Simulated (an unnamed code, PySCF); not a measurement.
A series of proton affinity values:

A. CCB(N)N + H+ → CCB(N)[NH3+]
B. C[Si](C)(N)N + H+ -> C[Si](C)(N)[NH3+]
C. c1cncnc1 + H+ -> c1cnc[nH+]c1
D. C=N (CH3N) + H+ → C=[NH2+]
E. BN (BNH4) + H+ -> B[NH3+]

Quantity: proton affinity (enthalpy at 298 K, with B3LYP-D3(BJ) rigid-rotor harmonic-oscillator terms), kcal/mol. Geometries: B3LYP-D3(BJ)/def2-TZVP minima from the unnamed code, one conformer each, not searched for the lowest. Frequencies are from the unnamed code or PySCF. Unstable Hartree-Fock reference: c1cncnc1. Cores are frozen in the correlated levels unless marked. Spin-orbit coupling is left out. No relativistic terms. CBS(X,Y): correlation extrapolated as X^-3; Hartree-Fock from the larger set. Positive means that the reaction releases energy.

|  | HF/cc-pwCVTZ (unnamed code) | PBE0-D3(BJ)/def2-TZVP (unnamed code + dftd3) | CCSD(T)/cc-pwCVTZ (unnamed code) | CCSD(T)/CBS(cc-pV(T+d)Z,cc-pV(Q+d)Z) (unnamed code) |
|---|---|---|---|---|
| A | 216.2 | 213.4 | 214.3 | (withheld) |
| B | 228.8 | 227.4 | 226.6 | (withheld) |
| C | 219.4 | 214.4 | 213.7 | (withheld) |
| D | 215.7 | 209.3 | 209.2 | (withheld) |
| E | 188.8 | 180.6 | 182.3 | (withheld) |

Q: Complete the blanks.

A: 
- A, CCSD(T)/CBS(cc-pV(T+d)Z,cc-pV(Q+d)Z) (unnamed code): 211.8
- B, CCSD(T)/CBS(cc-pV(T+d)Z,cc-pV(Q+d)Z) (unnamed code): 223.9
- C, CCSD(T)/CBS(cc-pV(T+d)Z,cc-pV(Q+d)Z) (unnamed code): 212.2
- D, CCSD(T)/CBS(cc-pV(T+d)Z,cc-pV(Q+d)Z) (unnamed code): 207.7
- E, CCSD(T)/CBS(cc-pV(T+d)Z,cc-pV(Q+d)Z) (unnamed code): 181.0
